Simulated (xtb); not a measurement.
Input for xtb:
```
$ xtb mol.xyz --gfn 1 --uhf 1 --grad --json

# file mol.xyz
5

N     -1.58263000    -0.00053854     0.04940306
C     -0.36981097    -0.48496081     0.00133664
S      1.09135866     0.15905915    -0.03072676
H     -1.79109446     0.99541301     0.07687985
H     -2.37336827    -0.62682478     0.06090696
```

### Question
What does this run give for the total energy, partial charges in atom order, dipole moment?

### Answer

```
Quantity                                                               Value
-----------------------------  ---------------------------------------------
total energy                                                      -9.9936 Eh
partial charges in atom order  N1 -0.35, C2 0.10, S3 -0.18, H4 0.22, H5 0.21
dipole moment                                                         3.74 D
```
